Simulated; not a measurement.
Relaxation of a periodic cell of 19 atoms, C (surface graphene monolayer, adsorbate C), to a largest force component of 0.03 eV/Å in at most 60 steps.

Method: DFT PBE, scalar-relativistic, plane waves, PAW. Settings: cutoff 420 eV, k mesh 2x2x1, fermi-dirac smearing 0.05 eV, spin collinear.

```xyz
19
Lattice="7.3980 0.0000 0.0000 -3.6990 6.4069 0.0000 0.0000 0.0000 13.0000" Properties=species:S:1:pos:R:3:forces:R:3
C 0.000 0.000 1.000 0.55 -0.47 0.19
C 1.233 0.712 1.000 0.00 -0.22 0.01
C -1.233 2.136 1.000 0.05 0.91 -0.24
C 0.000 2.847 1.000 -0.03 -0.19 0.02
C -2.466 4.271 1.000 0.00 -0.05 -0.02
C -1.233 4.983 1.000 -0.07 0.16 -0.04
C 2.466 0.000 1.000 -0.55 -0.47 0.19
C 3.699 0.712 1.000 -0.55 0.80 0.28
C 1.233 2.136 1.000 0.00 0.24 0.00
C 2.466 2.847 1.000 0.03 -0.19 0.02
C 0.000 4.271 1.000 0.24 0.15 0.01
C 1.233 4.983 1.000 0.00 -1.78 -0.48
C 4.932 0.000 1.000 0.00 -0.98 -0.44
C 6.165 0.712 1.000 0.55 0.80 0.28
C 3.699 2.136 1.000 -0.05 0.91 -0.24
C 4.932 2.847 1.000 0.00 0.26 -0.24
C 2.466 4.271 1.000 -0.24 0.15 0.01
C 3.699 4.983 1.000 0.07 0.16 -0.04
C 4.932 0.475 2.490 0.00 -0.19 0.72
```

Task: Where does it end, and by what steps?

Result: The run converged. Limits of this set-up: coarse k mesh, slab without dipole correction, a typed lattice constant that wasn't relaxed here. After 7 steps the energy has fallen by 0.249 eV; C12 moved furthest, 0.17 Å.

```json
{"step": "0", "energy less start (eV)": "0.0000", "largest force component (eV/Å)": "1.776", "accepted": "yes"}
{"step": "1", "energy less start (eV)": "-0.1536", "largest force component (eV/Å)": "0.676", "accepted": "yes"}
{"step": "2", "energy less start (eV)": "-0.1956", "largest force component (eV/Å)": "0.535", "accepted": "yes"}
{"step": "3", "energy less start (eV)": "-0.2184", "largest force component (eV/Å)": "0.657", "accepted": "yes"}
{"step": "4", "energy less start (eV)": "-0.2403", "largest force component (eV/Å)": "0.387", "accepted": "yes"}
{"step": "5", "energy less start (eV)": "-0.2488", "largest force component (eV/Å)": "0.071", "accepted": "yes"}
{"step": "6", "energy less start (eV)": "-0.2490", "largest force component (eV/Å)": "0.031", "accepted": "yes"}
{"step": "7", "energy less start (eV)": "-0.2491", "largest force component (eV/Å)": "0.013", "accepted": "yes"}
```

```xyz
19
Lattice="7.3980 0.0000 0.0000 -3.6990 6.4069 0.0000 0.0000 0.0000 13.0000" Properties=species:S:1:pos:R:3
C -0.001 0.004 1.112
C 1.233 0.710 1.097
C -1.244 2.164 0.981
C -0.003 2.844 0.946
C -2.466 4.300 0.970
C -1.229 5.000 1.004
C 2.467 0.004 1.112
C 3.712 0.743 1.131
C 1.233 2.134 1.002
C 2.469 2.844 0.946
C 0.001 4.261 0.897
C 1.233 4.926 0.840
C 4.932 -0.058 1.029
C 6.152 0.743 1.131
C 3.710 2.164 0.981
C 4.932 2.885 0.933
C 2.465 4.261 0.897
C 3.695 5.000 1.004
C 4.932 0.394 2.478
```

Whether the end is a true minimum wasn't checked by a vibrational analysis.

The run took 55 s on 2 threads of INTEL(R) XEON(R) PLATINUM 8581C CPU @ 2.30GHz (Emerald Rapids), with other jobs on the host, peak memory 1 GiB.
